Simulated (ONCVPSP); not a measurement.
# Ac: one change to an ONCV potential, before and after

actinium (Ac), optimised norm-conserving Vanderbilt (ONCV), made with ONCVPSP 4.0.1 (LDA (Perdew-Zunger), scalar-relativistic). Core [Xe] 4f14 5d10, reference 6s2 6p6 6d1 7s1.5 (charge +0.5). Waves: 6s+7s: rc 3.10 bohr, ncon 4, nbas 8, qcut 3 1/bohr, 2 projectors; 6p: rc 2.00 bohr, ncon 4, nbas 8, qcut 4.2 1/bohr, 2 projectors, debl 0.8 Ha; 6d: rc 4.00 bohr, ncon 4, nbas 9, qcut 3.2 1/bohr, 2 projectors, debl 0.4 Ha; f scattering state at 0.18 Ha: rc 3.75 bohr, ncon 4, nbas 7, qcut 2.9 1/bohr, 3 projectors, debl 0.9 Ha. Local part: polynomial inside 1.25 bohr (lpopt 5, dvloc0 0 Ha). Core correction: none.

In the p channel the program set the typed energies aside and used -0.846, 0.250 Ha. In the f channel the program set the typed energies aside and used -0.104, 0.796, 1.696 Ha.

Change: f: debl 0.2. In the p channel the program set the typed energies aside and used -0.846, 0.250 Ha. In the f channel the program set the typed energies aside and used -0.104, 0.096, 0.296 Ha.

Cutoffs: the cutoffs (Ha) at which the residual kinetic energy of the hardest occupied pseudo-wave falls to 1 and 0.1 mHa per electron; they do not see the model core or the augmentation charge, which bear on the density cutoff. Errors are all-electron minus pseudo energies relative to the spin-unpolarised reference configuration.

Question: What does the change do?

Answer: The potential gets neither clearly harder nor softer (16 Ha and 47 Ha → 16 Ha and 47 Ha); the bound ghosts move from p, s to f, p, s; the lowest positive-energy flag moves from d at 90.5 eV to f at 45.4 eV; the errors of the 4 common tests hardly move.

```tsv
quantity	base	changed
cutoff, loose	16 Ha	16 Ha
cutoff, tight	47 Ha	47 Ha
bound ghosts	s, p	s, f, p
GHOST(+) flags under 300 eV	d at 90.5 eV	f at 45.4 eV, d at 90.5 eV, f at 269.4 eV
error for 6s2 6p6 6d1 7s2, meV [ΔE -2.62 eV]	+0.4	+0.4
error for 6s2 6p6 6d1 7s1, meV [ΔE 3.83 eV]	-1.6	-1.6
error for 6s2 6p6 6d1 7s0, meV [ΔE 15.36 eV]	-12	-12
error for 6s2 6p6 6d1 7s1 7p1, meV [ΔE 0.30 eV]	0.0	0.0
s: phases at 3.15 bohr within 0.05 rad from the reference energy up to (Ha; the scan ends near 5)	1.5	1.5
p: phases at 2.03 bohr within 0.05 rad from the reference energy up to (Ha; the scan ends near 5)	3.7	3.7
d: phases at 4.06 bohr within 0.05 rad from the reference energy up to (Ha; the scan ends near 5)	2.2	2.2
f: phases at 3.80 bohr within 0.05 rad from the reference energy up to (Ha; the scan ends near 5)	1.9	1.5
```

 A true bound ghost makes a file unfit for plane-wave use even where its test errors are small: the radial tests pick states by their node count and pass the ghost by.

Of two timed runs behind this, the shorter needed 4.9 s of wall time and the longer 5.1 s, on one thread (processor not recorded).
